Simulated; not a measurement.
Program: an electronic-structure code. Geometries: PBE0-D4/def2-TZVP. ΔE: electronic, gas phase. CBS: MP2 limit from def2 TZ/QZ plus the TZ coupled-cluster correction, frozen cores. DFT in def2-TZVPP. B3LYP here is the variant with VWN-RPA as its local correlation; programs differ in this. def2 core potentials past Kr. For Ge, Mo outer-core shells are correlated without core-valence functions, which leaves a few kJ/mol of doubt a bond. Scalar relativity is left out up to krypton. One conformer a species, not always the lowest.

Reaction (redistribution): `C[O][Mo](=[NH])(=[NH])[NH2]` + `C[N](C)[Ge][OH]` → `C[O][Mo](=[NH])(=[NH])[N](C)C` + `[NH2][Ge][OH]`

```csv
level,ΔE (kcal/mol),difference from CCSD(T)/CBS
r2SCAN-D4,-1.3,0.7
PBE0-D4,-1.2,0.8
B3LYP-D4,-1.4,0.6
ωB97X-V,-1.3,0.7
ωB97M-V,-1.3,0.7
r2SCAN,-1.0,1.0
PBE0,-0.6,1.4
B3LYP,-0.6,1.4
HF/def2-TZVPP,-0.8,1.2
MP2/def2-TZVPP,-3.4,-1.4
SCS-MP2/def2-TZVPP,-2.9,-0.9
CCSD/def2-TZVPP,-1.5,0.5
HF/def2-QZVPP,-1.0,1.0
MP2/def2-QZVPP,-3.4,-1.4
SCS-MP2/def2-QZVPP,-2.9,-0.9
HF/CBS(def2),-1.0,1.0
CCSD(T)/CBS,-2.0,0
```

Largest T1 diagnostic among the species: 0.021, so the coupled-cluster value is less sure than usual.

In def2-TZVPP, CCSD(T) changes the Hartree–Fock value by −1.2 kcal/mol (the triples alone add −0.5 kcal/mol) and MP2 changes it by −2.6 kcal/mol. The D4 term adds −0.8 kcal/mol with B3LYP and −0.6 kcal/mol with PBE0; it sums over pairs of atoms, weighted by their polarisabilities, and B3LYP, whose exchange is more repulsive, gets the larger term.

CCSD(T)/CBS has its own doubt, a few kJ/mol and more with outer-core shells, so smaller differences from it don't rank the levels.

Wall times of runs on species here (6 to 19 atoms): PBE0-D4/def2-TZVPP single point (4 runs), 1.1 to 3.9 s each on 2 to 4 threads, plus one NVIDIA H100 GPU for 2 of the runs; PBE0-D4/def2-TZVP vibrational analysis (2 runs), 29 s to 3 min each on 4 threads. They ran on various AMD EPYC and Arm Neoverse processors. The hosts and some GPUs were shared, and the program was a development build.
